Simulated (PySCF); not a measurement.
PySCF input file for CH8GeOSi, SMILES C[SiH2][O][GeH3], r2SCAN/def2-TZVP. The structure is a stationary point at TPSSh-D3(BJ)/def2-SVP. This is a generated structure with no PubChem entry under its InChIKey; it may be hypothetical. One conformer was computed; it need not be the lowest.

```python
import numpy as np
from pyscf import gto, scf, dft, lo
from pyscf.data import radii
from pyscf.prop.polarizability import rks as pol

mol = gto.M(
    atom='''
    Si   -0.55081572    1.59309021   -0.00000000
    C     0.60767407    3.06365322   -0.00000000
    O     0.36921450    0.20252765   -0.00000000
    Ge    0.04718037   -1.55059884    0.00000000
    H    -1.43260138    1.62567426    1.20543116
    H    -1.43260138    1.62567426   -1.20543114
    H     1.25434487    3.05238204    0.89209547
    H     0.03757094    4.00780070    0.00000001
    H     1.25434487    3.05238204   -0.89209547
    H     1.42556800   -2.22435483   -0.00000000
    H    -0.75236895   -1.91289954    1.26578818
    H    -0.75236895   -1.91289954   -1.26578819
    ''',
    basis='def2-TZVP',
    charge=0,
    spin=0,
    symmetry=True,
    max_memory=1600,
    verbose=4,
)
mf = dft.RKS(mol, xc='r2scan').density_fit(auxbasis='def2-universal-jkfit')
mf.grids.level = 4
mf.conv_tol = 1e-10
mf.max_cycle = 100
mf.kernel()
mf.analyze()

# [left out here: the lines that compute and print the populations, bond orders and multipoles]
```

It prints:

```
[...]
MO #134 (A' #88), energy= 2.24699279123875 occ= 0
MO #135 (A' #89), energy= 2.33208892788397 occ= 0
MO #136 (A" #47), energy= 2.35776349681913 occ= 0
MO #137 (A' #90), energy= 2.3708779395667 occ= 0
MO #138 (A" #48), energy= 2.38478960801601 occ= 0
MO #139 (A' #91), energy= 2.41624154331399 occ= 0
MO #140 (A" #49), energy= 2.4197396467574 occ= 0
MO #141 (A' #92), energy= 2.42411656514523 occ= 0
MO #142 (A' #93), energy= 2.50798874043912 occ= 0
MO #143 (A" #50), energy= 2.53082313708299 occ= 0
MO #144 (A' #94), energy= 2.54186721331579 occ= 0
MO #145 (A' #95), energy= 2.56131991467329 occ= 0
MO #146 (A" #51), energy= 2.64315902476797 occ= 0
MO #147 (A' #96), energy= 2.64400158933845 occ= 0
MO #148 (A" #52), energy= 2.65045157117627 occ= 0
MO #149 (A' #97), energy= 2.6590059817399 occ= 0
MO #150 (A" #53), energy= 2.70648285959537 occ= 0
MO #151 (A' #98), energy= 2.73974142862039 occ= 0
MO #152 (A' #99), energy= 2.77492561503238 occ= 0
MO #153 (A' #100), energy= 2.87249460944211 occ= 0
MO #154 (A" #54), energy= 2.88605742856117 occ= 0
MO #155 (A' #101), energy= 2.93387294072987 occ= 0
MO #156 (A" #55), energy= 2.93747672564757 occ= 0
MO #157 (A' #102), energy= 2.9622959292572 occ= 0
MO #158 (A" #56), energy= 3.00135913794318 occ= 0
MO #159 (A' #103), energy= 3.02459198964322 occ= 0
MO #160 (A' #104), energy= 3.17874544904741 occ= 0
MO #161 (A" #57), energy= 3.18209938148735 occ= 0
MO #162 (A' #105), energy= 3.33254823116354 occ= 0
MO #163 (A' #106), energy= 3.40562220458068 occ= 0
MO #164 (A" #58), energy= 3.40598787064843 occ= 0
MO #165 (A" #59), energy= 3.40859724311501 occ= 0
MO #166 (A' #107), energy= 3.46398719641053 occ= 0
MO #167 (A' #108), energy= 3.50514864775747 occ= 0
MO #168 (A' #109), energy= 3.64420743601754 occ= 0
MO #169 (A" #60), energy= 3.65562640852212 occ= 0
MO #170 (A' #110), energy= 3.68255335022331 occ= 0
MO #171 (A" #61), energy= 4.32186320981096 occ= 0
MO #172 (A' #111), energy= 4.32762141170234 occ= 0
MO #173 (A" #62), energy= 4.33448007124171 occ= 0
MO #174 (A' #112), energy= 4.34517488006706 occ= 0
MO #175 (A' #113), energy= 4.48288414309409 occ= 0
MO #176 (A' #114), energy= 4.72945843989555 occ= 0
MO #177 (A" #63), energy= 5.24344562055623 occ= 0
MO #178 (A' #115), energy= 5.2501514303761 occ= 0
MO #179 (A' #116), energy= 5.29292616949776 occ= 0
MO #180 (A" #64), energy= 5.30090442089988 occ= 0
MO #181 (A' #117), energy= 5.35192758905786 occ= 0
MO #182 (A" #65), energy= 5.43042670907273 occ= 0
MO #183 (A' #118), energy= 5.47393846286695 occ= 0
MO #184 (A' #119), energy= 5.90321534982993 occ= 0
MO #185 (A" #66), energy= 6.20478711674085 occ= 0
MO #186 (A' #120), energy= 6.42853945586127 occ= 0
MO #187 (A" #67), energy= 6.49983945651715 occ= 0
MO #188 (A' #121), energy= 6.5378340390484 occ= 0
MO #189 (A' #122), energy= 6.64848824655721 occ= 0
MO #190 (A" #68), energy= 6.75432859600079 occ= 0
MO #191 (A' #123), energy= 7.02231471765099 occ= 0
MO #192 (A' #124), energy= 7.181543441095 occ= 0
MO #193 (A' #125), energy= 11.4474179686173 occ= 0
MO #194 (A' #126), energy= 22.1828863095565 occ= 0
MO #195 (A' #127), energy= 43.7393539072171 occ= 0
 ** Mulliken pop on meta-lowdin orthogonal AOs  **
 ** Mulliken pop  **
pop of  0 Si 1s           1.99998
pop of  0 Si 2s           1.99976
pop of  0 Si 3s           0.98750
pop of  0 Si 4s           0.00355
pop of  0 Si 5s           0.00022
pop of  0 Si 2px          1.99990
pop of  0 Si 2py          1.99990
pop of  0 Si 2pz          1.99990
pop of  0 Si 3px          0.67962
pop of  0 Si 3py          0.52374
pop of  0 Si 3pz          0.83033
pop of  0 Si 4px          0.00948
pop of  0 Si 4py          0.00579
pop of  0 Si 4pz          0.00910
pop of  0 Si 5px          0.00106
pop of  0 Si 5py          0.00181
pop of  0 Si 5pz          0.00047
pop of  0 Si 6px          0.00008
pop of  0 Si 6py          0.00013
pop of  0 Si 6pz          0.00004
pop of  0 Si 3dxy         0.00878
pop of  0 Si 3dyz         0.00944
pop of  0 Si 3dz^2        0.00495
pop of  0 Si 3dxz         0.01306
pop of  0 Si 3dx2-y2      0.00923
pop of  0 Si 4dxy         0.00233
pop of  0 Si 4dyz         0.00063
pop of  0 Si 4dz^2        0.00151
pop of  0 Si 4dxz         0.00314
pop of  0 Si 4dx2-y2      0.00222
pop of  0 Si 4f-3         0.00048
pop of  0 Si 4f-2         0.00012
pop of  0 Si 4f-1         0.00028
pop of  0 Si 4f+0         0.00018
pop of  0 Si 4f+1         0.00105
pop of  0 Si 4f+2         0.00024
pop of  0 Si 4f+3         0.00068
pop of  1 C 1s            1.99990
pop of  1 C 2s            1.09488
pop of  1 C 3s            0.00162
pop of  1 C 4s            0.00317
pop of  1 C 5s            0.00022
pop of  1 C 2px           1.17252
pop of  1 C 2py           1.19275
pop of  1 C 2pz           1.13791
pop of  1 C 3px           0.00185
pop of  1 C 3py           0.00132
pop of  1 C 3pz           0.00146
pop of  1 C 4px           0.00049
pop of  1 C 4py           0.00074
pop of  1 C 4pz           0.00041
pop of  1 C 3dxy          0.00155
pop of  1 C 3dyz          0.00023
pop of  1 C 3dz^2         0.00100
pop of  1 C 3dxz          0.00079
pop of  1 C 3dx2-y2       0.00022
pop of  1 C 4dxy          0.00016
pop of  1 C 4dyz          0.00020
pop of  1 C 4dz^2         0.00007
pop of  1 C 4dxz          0.00049
pop of  1 C 4dx2-y2       0.00048
pop of  1 C 4f-3          0.00007
pop of  1 C 4f-2          0.00002
pop of  1 C 4f-1          0.00003
pop of  1 C 4f+0          0.00001
pop of  1 C 4f+1          0.00142
pop of  1 C 4f+2          0.00006
pop of  1 C 4f+3          0.00083
pop of  2 O 1s            1.99995
pop of  2 O 2s            1.66059
pop of  2 O 3s            0.00139
pop of  2 O 4s            0.00071
pop of  2 O 5s            0.00007
pop of  2 O 2px           1.77786
pop of  2 O 2py           1.49981
pop of  2 O 2pz           1.84739
pop of  2 O 3px           0.00511
pop of  2 O 3py           0.00110
pop of  2 O 3pz           0.00664
pop of  2 O 4px           0.00100
pop of  2 O 4py           0.00165
pop of  2 O 4pz           0.00059
pop of  2 O 3dxy          0.00237
pop of  2 O 3dyz          0.00007
pop of  2 O 3dz^2         0.00150
pop of  2 O 3dxz          0.00119
pop of  2 O 3dx2-y2       0.00167
pop of  2 O 4dxy          0.00030
pop of  2 O 4dyz          0.00006
pop of  2 O 4dz^2         0.00024
pop of  2 O 4dxz          0.00015
pop of  2 O 4dx2-y2       0.00021
pop of  2 O 4f-3          0.00023
pop of  2 O 4f-2          0.00003
pop of  2 O 4f-1          0.00021
pop of  2 O 4f+0          0.00014
pop of  2 O 4f+1          0.00007
pop of  2 O 4f+2          0.00010
pop of  2 O 4f+3          0.00028
pop of  3 Ge 1s           1.99998
pop of  3 Ge 2s           1.99969
pop of  3 Ge 3s           1.99906
pop of  3 Ge 4s           1.12216
pop of  3 Ge 5s           0.00413
pop of  3 Ge 6s           0.00104
pop of  3 Ge 2px          1.99995
pop of  3 Ge 2py          1.99995
pop of  3 Ge 2pz          1.99995
pop of  3 Ge 3px          1.99985
pop of  3 Ge 3py          1.99982
pop of  3 Ge 3pz          1.99986
pop of  3 Ge 4px          0.85422
pop of  3 Ge 4py          0.48839
pop of  3 Ge 4pz          0.86198
pop of  3 Ge 5px          0.01070
pop of  3 Ge 5py          0.00827
pop of  3 Ge 5pz          0.01027
pop of  3 Ge 6px          0.00023
pop of  3 Ge 6py          0.00019
pop of  3 Ge 6pz          0.00022
pop of  3 Ge 3dxy         1.99918
pop of  3 Ge 3dyz         1.99936
pop of  3 Ge 3dz^2        1.99885
pop of  3 Ge 3dxz         1.99886
pop of  3 Ge 3dx2-y2      1.99884
pop of  3 Ge 4dxy         0.00571
pop of  3 Ge 4dyz         0.00521
pop of  3 Ge 4dz^2        0.00246
pop of  3 Ge 4dxz         0.00336
pop of  3 Ge 4dx2-y2      0.00306
pop of  3 Ge 5dxy         0.00237
pop of  3 Ge 5dyz         0.00234
pop of  3 Ge 5dz^2        0.00050
pop of  3 Ge 5dxz         0.00089
pop of  3 Ge 5dx2-y2      0.00073
pop of  3 Ge 6dxy         0.00058
pop of  3 Ge 6dyz         0.00024
pop of  3 Ge 6dz^2        0.00026
pop of  3 Ge 6dxz         0.00017
pop of  3 Ge 6dx2-y2      0.00021
pop of  3 Ge 4f-3         0.00068
pop of  3 Ge 4f-2         0.00009
pop of  3 Ge 4f-1         0.00043
pop of  3 Ge 4f+0         0.00016
pop of  3 Ge 4f+1         0.00094
pop of  3 Ge 4f+2         0.00020
pop of  3 Ge 4f+3         0.00041
pop of  4 H 1s            1.13026
pop of  4 H 2s            0.00312
pop of  4 H 3s            0.00119
pop of  4 H 2px           0.00135
pop of  4 H 2py           0.00021
pop of  4 H 2pz           0.00288
pop of  5 H 1s            1.13026
pop of  5 H 2s            0.00312
pop of  5 H 3s            0.00119
pop of  5 H 2px           0.00135
pop of  5 H 2py           0.00021
pop of  5 H 2pz           0.00288
pop of  6 H 1s            0.85905
pop of  6 H 2s            0.00401
pop of  6 H 3s            0.00214
pop of  6 H 2px           0.00028
pop of  6 H 2py           0.00013
pop of  6 H 2pz           0.00038
pop of  7 H 1s            0.85933
pop of  7 H 2s            0.00363
pop of  7 H 3s            0.00205
pop of  7 H 2px           0.00025
pop of  7 H 2py           0.00053
pop of  7 H 2pz           0.00006
pop of  8 H 1s            0.85905
pop of  8 H 2s            0.00401
pop of  8 H 3s            0.00214
pop of  8 H 2px           0.00028
pop of  8 H 2py           0.00013
pop of  8 H 2pz           0.00038
pop of  9 H 1s            1.05026
pop of  9 H 2s            0.00424
pop of  9 H 3s            0.00046
pop of  9 H 2px           0.00224
pop of  9 H 2py           0.00048
pop of  9 H 2pz           0.00005
pop of  10 H 1s           1.06246
pop of  10 H 2s           0.00409
pop of  10 H 3s           0.00074
pop of  10 H 2px          0.00074
pop of  10 H 2py          0.00020
pop of  10 H 2pz          0.00188
pop of  11 H 1s           1.06246
pop of  11 H 2s           0.00409
pop of  11 H 3s           0.00074
pop of  11 H 2px          0.00074
pop of  11 H 2py          0.00020
pop of  11 H 2pz          0.00188
 [note: PySCF takes these on meta-Lowdin orbitals]
 ** Mulliken atomic charges  **
charge of    0Si =      0.88931
charge of    1C =     -0.61689
charge of    2O =     -0.81267
charge of    3Ge =      0.61401
charge of    4H =     -0.13901
charge of    5H =     -0.13901
charge of    6H =      0.13403
charge of    7H =      0.13415
charge of    8H =      0.13403
charge of    9H =     -0.05773
charge of   10H =     -0.07011
charge of   11H =     -0.07011
Dipole moment(X, Y, Z, Debye):  0.09490, -0.36097,  0.00000
Mulliken charges [ 0.462  -0.4695 -0.5101  0.2928 -0.0677 -0.0677  0.1263  0.1202  0.1263
 -0.0008 -0.006  -0.006 ] spin [0. 0. 0. 0. 0. 0. 0. 0. 0. 0. 0. 0.]
lowdin charges [ 0.1481 -0.4647 -0.133   0.3516 -0.0507 -0.0507  0.13    0.13    0.13
 -0.0621 -0.0644 -0.0644] spin [0. 0. 0. 0. 0. 0. 0. 0. 0. 0. 0. 0.]
meta_lowdin charges [ 0.8893 -0.6169 -0.8127  0.614  -0.139  -0.139   0.134   0.1342  0.134
 -0.0577 -0.0701 -0.0701] spin [0. 0. 0. 0. 0. 0. 0. 0. 0. 0. 0. 0.]
IAO charges [ 1.0371 -0.7542 -0.8528  0.7181 -0.1723 -0.1723  0.1625  0.1619  0.1625
 -0.0879 -0.1014 -0.1014] spin [0. 0. 0. 0. 0. 0. 0. 0. 0. 0. 0. 0.]
bond order Si1-C2: Mayer 1.006, Wiberg (Lowdin) 1.249
bond order Si1-O3: Mayer 1.134, Wiberg (Lowdin) 1.607
bond order Si1-Ge4: Mayer 0.044, Wiberg (Lowdin) 0.178
bond order O3-Ge4: Mayer 0.956, Wiberg (Lowdin) 1.393
bond order Si1-H5: Mayer 0.936, Wiberg (Lowdin) 0.929
bond order Si1-H6: Mayer 0.936, Wiberg (Lowdin) 0.929
bond order C2-H7: Mayer 0.948, Wiberg (Lowdin) 0.902
bond order C2-H8: Mayer 0.947, Wiberg (Lowdin) 0.901
bond order C2-H9: Mayer 0.948, Wiberg (Lowdin) 0.902
bond order Ge4-H10: Mayer 0.935, Wiberg (Lowdin) 0.974
bond order Ge4-H11: Mayer 0.928, Wiberg (Lowdin) 0.971
bond order Ge4-H12: Mayer 0.928, Wiberg (Lowdin) 0.971
dipole / D [ 0.0949 -0.361   0.    ] traceless quadrupole (Buckingham) / D A [[-3.028   0.8721 -0.    ]
 [ 0.8721  5.1653  0.    ]
 [-0.      0.     -2.1373]]
ESP charges [ 0.7192 -0.7576 -0.385   0.2607 -0.1624 -0.1624  0.1945  0.1898  0.1945
 -0.0166 -0.0373 -0.0373]
Isotropic polarizability 72.0837342256
Polarizability anisotropy 16.8492085336
```

The run converged.

Cost: about 4 core-minutes (a rough figure).
